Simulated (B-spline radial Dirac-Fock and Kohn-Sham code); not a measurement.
## K-shell conversion coefficients of Lv against transition energy

Method: a Dirac-Hartree-Slater potential of the neutral atom with a Latter tail (no hole, which puts coefficients of high multipoles low close above an edge), finite nucleus with surface currents. Computed with a radial finite-basis atomic code. Subshells within 1 keV of threshold and pair formation are left out.

| energy (keV) | E1 | E2 | E5 | M2 | M3 | M5 |
| --- | --- | --- | --- | --- | --- | --- |
| 365 | 0.0338 | 0.104 | 0.400 | 6.28 | 7.16 | 9.39 |
| 500 | 0.0206 | 0.0765 | 0.440 | 2.60 | 3.29 | 5.68 |
| 506 | 0.0202 | 0.0755 | 0.437 | 2.52 | 3.19 | 5.54 |
| 513 | 0.0198 | 0.0743 | 0.433 | 2.43 | 3.08 | 5.37 |
| 611 | 0.0151 | 0.0597 | 0.364 | 1.51 | 1.95 | 3.52 |
| 921 | 0.00821 | 0.0334 | 0.193 | 0.508 | 0.663 | 1.18 |
| 994 | 0.00733 | 0.0297 | 0.168 | 0.417 | 0.545 | 0.956 |
| 1000 | 0.00727 | 0.0294 | 0.167 | 0.411 | 0.537 | 0.941 |
| 1400 | 0.00440 | 0.0172 | 0.0890 | 0.175 | 0.229 | 0.382 |
| 2000 | 0.00256 | 0.00940 | 0.0450 | 0.0722 | 0.0961 | 0.153 |
| 2220 | 0.00218 | 0.00782 | 0.0368 | 0.0558 | 0.0749 | 0.118 |

Question: How fast do they fall between 1400 and 2220 keV?

Answer: As powers of the energy: E1 E^-1.52, E2 E^-1.71, E5 E^-1.91, M2 E^-2.48, M3 E^-2.43, M5 E^-2.54.
